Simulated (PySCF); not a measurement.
HfO₂, triplet, at a GFN2-xTB geometry (such geometries of metal compounds can be far from the true shape) (the multiplicity is a formal guess) (core potentials on Hf). Base run: CAMB3LYP/def2-SV(P) (PySCF).

Input for PySCF:
```python
from pyscf import gto, scf, dft

mol = gto.M(
    atom='''
Hf    0.047224   -0.000550    0.055786
O     1.101216    0.298600   -1.360218
O    -1.526232   -0.293651    0.858147
''',
    basis='def2-sv(p)',
    ecp={'Hf': 'def2-sv(p)'},
    charge=0,
    spin=2,
    verbose=4,
)

mf = dft.UKS(mol)
mf.xc = 'camb3lyp'
mf.kernel()
mf.analyze()
```

Each row names what was changed in the base input (with any setting that the change needs).

```csv
change,ΔE vs base (eV),<S^2>,SCF cycles,dipole (D)
base,0.00,2.015,15,1.73
charge = 1; multiplicity = 4,11.12,3.819,19,-
charge = -1; multiplicity = 2,-2.66,0.752,14,-
charge = 2; multiplicity = 3,25.73,2.124,13,-
reference = restricted open-shell,0.12,2.000,12,1.74
charge = 0; multiplicity = 5,4.37,6.044,16,0.11
charge = 0; multiplicity = 5; reference = restricted open-shell,4.64,6.000,13,0.15
charge = 1; multiplicity = 2,8.22,0.794,13,-
charge = 1; multiplicity = 4; reference = restricted open-shell,11.47,3.750,16,-
charge = -1; multiplicity = 2; reference = restricted open-shell,-2.65,0.750,14,-
charge = 0; multiplicity = 7,11.68,12.048,18,1.27
charge = 1; multiplicity = 2; reference = restricted open-shell,8.39,0.750,11,-
charge = 0; multiplicity = 7; reference = restricted open-shell,12.03,12.000,22,1.25
charge = 0; multiplicity = 1,-0.23,0.000,14,4.64
```

Open shells are given as the SCF converged; they aren't shown to be the lowest states, and a large step between rows can be another state.

All states are at the same geometry, so the differences are vertical. Another spin state of an ion may lie lower. Anions depend strongly on diffuse functions, and one that lies above the neutral species isn't bound at this level. A row whose <S^2> is well above S(S+1) is a mixture of spin states.
